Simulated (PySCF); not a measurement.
Caution: the unrestricted state is spin-contaminated.

Cartesian coordinates (Å):
```xyz
4

W      0.1427    -0.1428     0.0366
F      1.6181    -0.8294    -0.8025
F     -1.5687     0.0941    -0.6144
F     -0.0155     0.4901     1.7638
```
Charge 0, spin multiplicity 2.

Question: Estimate the spin population on the central atom (Mulliken), total energy and highest occupied spin orbital that PySCF with TPSS-D3(BJ)/def2-TZVP // TPSS-D3(BJ)/def2-SVP returns for this input.

Answer: 
* **spin population on the central atom (Mulliken)**: 0.98
* **total energy**: -366.8813 Ha
* **highest occupied spin orbital**: -5.20 eV
